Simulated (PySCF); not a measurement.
These compounds are isomers of formula C$_{6}$H$_{8}$P$_{2}$.

A. `C1=C(C)P=C(C)C=P1`
B. `C#CC/P=P/C(=C)C`
C. SMILES CCc1cpccp1
D. SMILES C1=CP=C(C)P=C1C
E. SMILES C1(C)=CC(C)=PC=P1

Spectrum 1. $^{1}$H NMR (300 MHz, computed): δ 9.30 (m, 1H), 8.26 (m, 1H), 3.36 (m, 3H), 3.00 (m, 3H). $^{13}$C{$^{1}$H} NMR (computed): δ 220.5 (C), 178.9 (C), 163.4 (CH), 137.6 (CH), 31.1 (CH3), 29.2 (CH3).

Spectrum 2. $^{1}$H NMR (300 MHz, computed): δ 10.76 (m, 1H), 8.47 (m, 1H), 3.07 (m, 6H). $^{13}$C{$^{1}$H} NMR (computed): δ 197.4 (CH), 178.1 (C), 142.3 (CH), 29.5 (CH3).

Spectrum 3. $^{1}$H NMR (300 MHz, computed): δ 9.41 (m, 2H), 3.00 (m, 6H). $^{13}$C{$^{1}$H} NMR (computed): δ 183.5 (C), 162.8 (CH), 30.1 (CH3).

Spectrum 4. $^{1}$H NMR (300 MHz, computed): δ 6.76 (m, 1H), 6.03 (m, 1H), 3.77 (m, 2H), 2.78 (m, 3H), 1.55 (t, 1H). $^{13}$C{$^{1}$H} NMR (computed): δ 165.4 (C), 142.2 (CH2), 86.9 (C), 75.5 (CH), 29.6 (CH3), 22.4 (CH2).

Spectrum 5. $^{1}$H NMR (300 MHz, computed): δ 9.79 (m, 1H), 9.62 (m, 1H), 9.60 (m, 1H), 3.18 (m, 2H), 1.40 (t, 3H). $^{13}$C{$^{1}$H} NMR (computed): δ 190.7 (C), 169.0 (CH), 164.9 (CH), 163.6 (CH), 42.4 (CH2), 26.5 (CH3).

- σ from GIAO-PBE0/pcSseg-1
- geometry: GFN2-xTB
- run in PySCF 2.14
- one computed conformer, non-relativistic Hamiltonian, no solvent model, averaged over atoms made equivalent by symmetry, fast rotation or ring inversion

Chemical shifts δ = σref − σ; TMS for $^{1}$H and $^{13}$C, all at this level. Splittings of carbon signals by F and P are missing where no couplings were computed. Where no couplings were computed, multiplicities follow the n + 1 count of equivalent neighbours, and m marks all less simple cases (inequivalent or close neighbours, rings, F or P nearby). Shifts are as computed. Against solution values, carbons near 30 ppm lie about +3 ppm off and those near 130 ppm about +5 ppm. Of 1211 compounds with measured shifts, 218 miss one by over three times the rms of a fit or turn the order of signals round; such compounds aren't used in these exercises.

Question: Match each spectrum to its structure.

Answer: 1–D, 2–E, 3–A, 4–B, 5–C.

- Spectrum 1 (D): 6 $^{13}$C signals; δC 137.6 is an aromatic CH; δC 31.1 is a methyl carbon on an aromatic ring.
- Spectrum 2 (E): 4 $^{13}$C signals; δC 29.5 is a methyl carbon on an aromatic ring; δH 10.76 is the hydrogen on an aromatic CH.
- Spectrum 3 (A): 3 $^{13}$C signals; δC 30.1 is a methyl carbon on an aromatic ring; δH 9.41 is the hydrogen on an aromatic CH.
- Spectrum 4 (B): 6 $^{13}$C signals; δC 142.2 is a terminal =CH2 carbon; δC 86.9 is an alkyne carbon.
- Spectrum 5 (C): 6 $^{13}$C signals; δC 42.4 is an sp3 CH2 on an aromatic ring; δC 26.5 is a methyl carbon.

Time and hardware: 5 timed runs behind this (PBE0/pcSseg-1 NMR shielding; inputs of 16 atoms) took 26 to 78 s of wall time each (median 37 s), on one thread of Arm Neoverse V1 or Arm Neoverse V2 (where recorded). Some hosts were shared with other jobs, which can slow a run.
